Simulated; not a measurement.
Isolated molecules relaxed with PBE0-D4/def2-TZVP; ΔE leaves out vibrations. CCSD(T)/CBS is the MP2 limit (def2-TZVPP, def2-QZVPP) plus CCSD(T) − MP2 in def2-TZVPP, frozen cores. DFT in def2-TZVPP. Each species was taken in one conformer, which may not be the lowest.

`CO[SiH2]BO` + `C[BH][AlH2]` → `OB[SiH2][AlH2]` + `CBOC`  (redistribution)

`CO[SiH2]BO`:

```xyz
12

C     1.753    0.488   -0.869
O     0.691    0.203    0.011
Si   -0.826   -0.258   -0.489
B    -1.734   -0.469    1.311
O    -0.954   -0.207    2.379
H     2.627    0.770   -0.279
H     1.502    1.319   -1.539
H     2.011   -0.386   -1.477
H    -1.409    0.790   -1.381
H    -0.736   -1.504   -1.311
H    -2.866   -0.795    1.531
H    -0.060    0.048    2.114
```

`C[BH][AlH2]`:

Cartesian coordinates in Å:
```
C 0.306 1.398 -0.259
B -0.346 0.007 -0.523
Al -0.237 -1.715 0.723
H 0.602 1.627 0.765
H -0.246 2.241 -0.684
H 1.240 1.342 -0.849
H -0.913 -0.103 -1.583
H 0.979 -2.746 0.628
H -1.385 -2.052 1.780
```

`OB[SiH2][AlH2]`:

```xyz
10

O    -1.690   -0.566   -1.562
B    -0.505    0.066   -1.398
Si    0.808   -0.630   -0.031
Al    0.442    0.599    2.061
H    -2.263   -0.146   -2.210
H    -0.278    1.067   -2.032
H     2.198   -0.338   -0.498
H     0.684   -2.100    0.186
H     0.826    2.140    2.155
H    -0.220   -0.093    3.329
```

`CBOC`:

Cartesian coordinates in Å:
```
C 0.394 1.875 -0.021
B 0.443 0.317 -0.088
O -0.678 -0.395 0.142
C -0.700 -1.805 0.093
H -0.593 2.267 0.231
H 1.119 2.246 0.713
H 0.707 2.303 -0.980
H 1.461 -0.283 -0.342
H -1.028 -2.190 1.061
H 0.288 -2.211 -0.142
H -1.414 -2.124 -0.669
```

| level | ΔE (kJ/mol) |
| --- | --- |
| ωB97M-V | -106.4 |
| SCS-MP2/def2-TZVPP | -104.4 |
| CCSD/def2-TZVPP | -108.2 |
| HF/CBS(def2) | -97.3 |

**Question.** What does CCSD(T)/CBS give? (Estimate.)

**Answer.** Computed: -108.0 kJ/mol. The listed levels differ from it by 1.6, 3.6, -0.2, 10.7 kJ/mol.

Largest T1 diagnostic among the species: 0.015.

From PBE to PBE0 (25 % exact exchange), in def2-TZVPP and without D4, ΔE moves by +4.1 kJ/mol. In def2-TZVPP, CCSD(T) changes the Hartree–Fock value by −12.6 kJ/mol (the triples alone add −2.9 kJ/mol) and MP2 changes it by −10.6 kJ/mol.

CCSD(T)/CBS has its own doubt, a few kJ/mol and more with outer-core shells, so smaller differences from it don't rank the levels.

Wall times of runs on species here (9 to 12 atoms): PBE0-D4/def2-TZVPP single point (4 runs), 1 to 3.6 s each on 2 to 4 threads; B97M-V/def2-TZVPP single point (3 runs), 2.8 to 12 s each on 2 threads; wB97M-V/def2-TZVPP single point (4 runs), 3.6 to 14 s each on 2 to 4 threads; PBE0-D4/def2-TZVP relaxation (4 runs), 6 to 34 s each on 2 to 4 threads; PBE0-D4/def2-TZVP vibrational analysis (3 runs), 33 s to 2.5 min each on 2 threads; CCSD(T)/def2-TZVPP single point (4 runs), 9.5 s to 3.2 min each on 2 to 4 threads. They ran on various AMD EPYC and Arm Neoverse processors (where recorded). Some hosts were shared, so the times are rough. The program was a development build.
